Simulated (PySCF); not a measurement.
C2H7BF3N, singlet, at a GFN2-xTB geometry, with bond 4-1 at 1.4 times its length; CASSCF(4,4)+NEVPT2/STO-3G run with PySCF.

Here is a job for PySCF.
```python
from pyscf import gto, scf, mcscf, mrpt
import numpy

mol = gto.Mole()
mol.atom = '''
    B     0.630045    0.442828   -0.212780
    F     1.437949   -0.232662   -1.068675
    F     1.089444    0.479438    1.059535
    F     0.085441    2.135492   -0.881910
    C    -1.804345    0.177424    0.680243
    N    -0.793414   -0.472698   -0.155653
    C    -0.519827   -1.845054    0.274634
    H    -2.738066   -0.386531    0.675564
    H    -1.420732    0.242849    1.696925
    H    -1.979112    1.185966    0.312369
    H    -1.112473   -0.481069   -1.124337
    H    -1.428795   -2.447984    0.262139
    H    -0.113618   -1.815208    1.284182
    H     0.225586   -2.285340   -0.383802
'''
mol.basis = 'sto-3g'
mol.charge = 0
mol.spin = 0
mol.verbose = 4
mol.build()

mf = scf.RHF(mol)
mf.kernel()
mc = mcscf.CASSCF(mf, 4, 4)
mc.fix_spin_(ss=0.0)
mc.kernel()
occ = numpy.linalg.eigvalsh(mc.fcisolver.make_rdm1(mc.ci, mc.ncas, mc.nelecas))[::-1]
ss = mc.fcisolver.spin_square(mc.ci, mc.ncas, mc.nelecas)[0]
print('natural occupations', occ.round(4), ' <S^2>', round(ss, 4))
e2 = mrpt.NEVPT(mc).kernel()
print('E(NEVPT2) = %.10f' % (mc.e_tot + e2))
```

What the program printed (banner, timings and long lists left out):

```
PySCF version 2.14.0

[INPUT] verbose = 4
[INPUT] num. atoms = 14
[INPUT] num. electrons = 58
[INPUT] charge = 0
[INPUT] spin (= nelec alpha-beta = 2S) = 0
[INPUT] symmetry False subgroup None
[INPUT] Mole.unit = angstrom
[INPUT] Symbol           X                Y                Z      unit          X                Y                Z       unit  Magmom
[...]
nuclear repulsion = 333.400278177335
number of shells = 28
number of NR pGTOs = 126
number of NR cGTOs = 42
basis = sto-3g
ecp = {}

******** <class 'pyscf.scf.hf.RHF'> ********
method = RHF
initial guess = minao
damping factor = 0
level_shift factor = 0
DIIS = <class 'pyscf.scf.diis.CDIIS'>
diis_start_cycle = 1
diis_space = 8
diis_damp = 0
SCF conv_tol = 1e-09
SCF conv_tol_grad = None
SCF max_cycles = 50
direct_scf = True
direct_scf_tol = 1e-13
Set gradient conv threshold to 3.16228e-05
Initial guess from minao.
init E= -451.619446817238
[...]
cycle= 1 E= -450.939644786248  delta_E= 0.68  |g|= 0.653  |ddm|= 4.23
[...]
cycle= 2 E= -451.143626020435  delta_E= -0.204  |g|= 0.226  |ddm|= 1.39
[...]
cycle= 3 E= -451.161555724264  delta_E= -0.0179  |g|= 0.0499  |ddm|= 0.326
[...]
cycle= 4 E= -451.163153073493  delta_E= -0.0016  |g|= 0.0113  |ddm|= 0.12
[...]
cycle= 5 E= -451.163220120407  delta_E= -6.7e-05  |g|= 0.00282  |ddm|= 0.0226
[...]
cycle= 6 E= -451.163225128819  delta_E= -5.01e-06  |g|= 0.000461  |ddm|= 0.00696
[...]
cycle= 7 E= -451.163225261525  delta_E= -1.33e-07  |g|= 0.000103  |ddm|= 0.00113
[...]
cycle= 8 E= -451.163225268903  delta_E= -7.38e-09  |g|= 2.77e-05  |ddm|= 0.000255
[...]
cycle= 9 E= -451.163225269595  delta_E= -6.92e-10  |g|= 8.28e-06  |ddm|= 8.16e-05
[...]
Extra cycle  E= -451.163225269663  delta_E= -6.79e-11  |g|= 4.76e-06  |ddm|= 1.87e-05
converged SCF energy = -451.163225269663

******** <class 'pyscf.mcscf.mc1step.CASSCF'> ********
CAS (2e+2e, 4o), ncore = 27, nvir = 11
max_cycle_macro = 50
max_cycle_micro = 4
conv_tol = 1e-07
conv_tol_grad = None
orbital rotation max_stepsize = 0.02
orbital rotation threshold for CI restart = 0.01
augmented hessian ah_max_cycle = 30
augmented hessian ah_conv_tol = 1e-12
augmented hessian ah_linear dependence = 1e-14
augmented hessian ah_level shift = 1e-08
augmented hessian ah_start_tol = 2.5
augmented hessian ah_start_cycle = 3
augmented hessian ah_grad_trust_region = 3
kf_trust_region = 3
kf_interval = 4
ci_response_space = 4
ci_grad_trust_region = 3
with_dep4 0
natorb = False
canonicalization = True
sorting_mo_energy = False
[...]
CASCI E = -451.196336983701  S^2 = 0.0000000
CASSCF energy = -451.220596498279
CASCI E = -451.220596498279  E(CI) = -4.24590584933560  S^2 = 0.0000000
[...]
1 F 2pz         -0.01788  -0.03477   0.05089   0.04056
2 F 1s           0.00033  -0.00038   0.00062  -0.00081
2 F 2s          -0.02441   0.01763  -0.02370   0.03257
2 F 2px          0.04729  -0.04113   0.05853  -0.15231
2 F 2py          0.01220   0.11070  -0.14765  -0.12626
2 F 2pz          0.03268  -0.05373   0.06789  -0.01297
3 F 1s           0.00014  -0.00118   0.00203   0.00014
3 F 2s          -0.01731   0.00043  -0.12227  -0.01031
3 F 2px         -0.04958  -0.22578  -0.16880  -0.05650
3 F 2py         -0.00666   0.70882   0.53648  -0.00266
3 F 2pz         -0.00548  -0.28132  -0.21248  -0.00826
4 C 1s           0.00110  -0.00026   0.00034  -0.00022
4 C 2s          -0.02802   0.01086  -0.01379   0.01266
4 C 2px         -0.02967   0.00242  -0.00441  -0.02261
4 C 2py          0.02578   0.01001  -0.00851  -0.03822
4 C 2pz          0.03182  -0.00591   0.00783  -0.01956
5 N 1s           0.00253  -0.00068   0.00107  -0.00283
5 N 2s           0.32501   0.04287  -0.06606   0.19323
5 N 2px          0.67287   0.04149  -0.07440   0.34561
5 N 2py          0.43484   0.02894  -0.05510   0.22964
5 N 2pz          0.02656  -0.00322   0.00391   0.01516
6 C 1s           0.00110   0.00030  -0.00048  -0.00050
6 C 2s          -0.02971  -0.01636   0.02529   0.02762
6 C 2px          0.01747   0.01079  -0.01355  -0.05427
6 C 2py         -0.05498  -0.02941   0.04762   0.02173
6 C 2pz          0.02074   0.00997  -0.01531  -0.01967
7 H 1s           0.08403  -0.00299   0.00165  -0.00856
8 H 1s          -0.03533  -0.00057   0.00052   0.01190
9 H 1s          -0.02972  -0.00237   0.00524   0.01209
10 H 1s         -0.04727   0.00564  -0.01167   0.04290
11 H 1s          0.08412   0.01625  -0.02796  -0.01652
12 H 1s         -0.03351  -0.00616   0.00954   0.01493
13 H 1s         -0.02955  -0.00886   0.01284   0.01508
<CAS-nat-orb|mo-hf>  28     14       0.44693642
<CAS-nat-orb|mo-hf>  28     21       0.47939319
<CAS-nat-orb|mo-hf>  28     25       0.53454295
<CAS-nat-orb|mo-hf>  29     29       0.94330960
<CAS-nat-orb|mo-hf>  30     30       0.97068077
<CAS-nat-orb|mo-hf>  31     33       0.77293577
Sr    (-1)',   E = -0.00028834143224
Si    (+1)',   E = -0.00114055966382
Sijrs (0)  ,   E = -0.16394120380648
Sijr  (+1) ,   E = -0.02244240425068
Srsi  (-1) ,   E = -0.00573986250247
Srs   (-2) ,   E = -0.00098339434271
Sij   (+2) ,   E = -0.00416445848824
Sir   (0)' ,   E = -0.01814804889076
Nevpt2 Energy = -0.216848273377401
E(NEVPT2) = -451.4374447717
```
